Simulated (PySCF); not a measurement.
Dipole moment and polarisability of SiMeF3

Species: SiMeF3, CH₃F₃Si.
Structure used (PBE0-D3(BJ)/def2-SVP), in Å, numbered top down from 1:
```xyz
8
CH3F3Si angstrom
Si    -0.130    0.012   -0.825
C      0.154   -0.014    0.984
H     -0.802    0.017    1.528
H      0.757    0.853    1.291
H      0.689   -0.930    1.276
F      1.247   -0.007   -1.647
F     -0.930    1.322   -1.290
F     -0.984   -1.253   -1.317
```

Level: CAM-B3LYP/def2-SVPD (PySCF), static field, nuclei fixed, core orbitals frozen in the response. The polarisability tensor in these axes (au):

```
x   34.05 -0.01  0.70
y   -0.01 33.94 -0.07
z    0.70 -0.07 38.34
```

Task: Give the principal values, the mean and the anisotropy Δα = √{½[(α1 − α2)² + (α2 − α3)² + (α1 − α3)²]}.

Result: Principal values 33.93, 33.94 and 38.45 au; mean 35.44 au = 5.25 Å³ = 5.84 × 10⁻⁴⁰ C²·m²/J; Δα = 4.52 au (13 % of the mean).

Task: What is the dipole moment, and where does it point?

Result: (0.42, -0.04, 2.70) D, 2.74 D in size, pointing from the negative to the positive side. Measured along this direction, the outermost atoms are F7, F6 and F8 at the negative end and H3, H5 and H4 at the positive end.

Task: In TDDFT the mean static polarisability is Σ f/ω² over all singlet excitations (ω in hartree). How much of it do the 10 lowest give? Their energies (eV) and oscillator strengths: 9.63, 0.1674; 10.85, 0.0547; 10.85, 0.0546; 11.01, 0.0001; 11.02, 0.0002; 11.03, 0.0000; 11.23, 0.0122; 11.65, 0.0082; 11.66, 0.0077; 11.68, 0.1540.

Result: They add up to 3.02 au, 8.5 % of the 35.44 au; the largest single term is 1.34 au, from the state at 9.63 eV. Terms in order: 1.34, 0.34, 0.34, 0.00, 0.00, 0.00, 0.07, 0.04, 0.04, 0.84 au. Higher excitations give the rest. The strengths listed sum to 0.459.

Task: Refractivity n − 1 of an ideal gas of it at 400 K and 1 atm, from the electronic α?

Result: N = p/kT = 1.8347 × 10¹⁹ cm⁻³, so n − 1 = 2π × N × 5.25 × 10⁻²⁴ cm³ = 605 × 10⁻⁶ at long wavelengths, for an ideal gas.

Task: In a dilute gas of rigid molecules at 273 K, how does the orientational term μ²/3kT compare with the electronic polarisability?

Result: In Gaussian units μ²/3kT = 66.28 Å³ against 5.25 Å³, a ratio of 12.62; the Debye molar polarisation (4π/3)N_A(α + μ²/3kT) is 180.4 cm³/mol, leaving out the vibrational part.

Task: Find the Langevin capture rate constant for O2+ (31.990 u) meeting this molecule (99.996 u), k = 2.342 × 10⁻⁹ cm³/s × √(α in Å³ / reduced mass in u).

Result: The reduced mass is 24.24 u, so k = 1.09 × 10⁻⁹ cm³/s. The formula leaves out the permanent dipole, which adds to the capture rate.

Task: What are the principal values of the traceless quadrupole moment, Θ = ½Σq(3rr − r²1), about the centre of nuclear charge?

Result: -2.17, -2.16, 4.32 D·Å. The values depend on the origin, since the dipole doesn't vanish. The electronic extent ⟨r²⟩ about the same centre is 462 bohr², a root-mean-square distance of 1.61 Å for the 50 electrons.

Geometry: PBE0-D3(BJ)/def2-SVP; no solvent, vibrations or thermal averaging.

Time and hardware: the TDDFT CAM-B3LYP/def2-SVPD run behind this (8 atoms in its input) took 17 s on one thread (processor not recorded).
